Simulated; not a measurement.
Polarisabilities and homonuclear dispersion coefficients (atomic units). Level of theory: non-relativistic Kohn-Sham, LDA (Slater exchange, VWN5 correlation), spin-polarised, spherical densities, point nucleus; open shells are filled with parallel spins first (a radial shooting solver on a logarithmic mesh with Libxc functionals). Response by self-consistent Sternheimer equations with the Hartree and adiabatic LDA kernel. For heavy and open-shell atoms this level of theory can miss by tens of per cent. "Uncoupled" leaves out the induced potential. Quadrupole and octupole values are given only where no p, d or f shell is open.

\begin{tabular}{lrrrrr}
species & configuration & alpha1 (bohr^3) & alpha1, uncoupled & C6 & recommended alpha1 \\ \hline
Ti & [Ar] 3d2 4s2 & 97.91 & 186.9 & 1108 & 87 +/- 10 \\
V+ & [Ar] 3d4 & 17.54 & 21.12 & 66.58 & - \\
Cr2+ & [Ar] 3d4 & 4.485 & 5.483 & 13.46 & - \\
Mn3+ & [Ar] 3d4 & 2.046 & 2.581 & 5.121 & - \\
Fe4+ & [Ar] 3d4 & 1.199 & 1.545 & 2.528 & - \\
Co5+ & [Ar] 3d4 & 0.7968 & 1.041 & 1.429 & - \\
Ni6+ & [Ar] 3d4 & 0.5699 & 0.7507 & 0.8780 & - \\
Cu7+ & [Ar] 3d4 & 0.4275 & 0.5661 & 0.5714 & - \\
Zn8+ & [Ar] 3d4 & 0.3316 & 0.4405 & 0.3879 & - \\
\end{tabular}

Recommended values: Schwerdtfeger and Nagle, table of static dipole polarisabilities (2023 update), measured or computed.

Cost: 9 timed runs behind this took 0.46 to 0.65 s of wall time each (median 0.47 s), on one thread (processor not recorded).
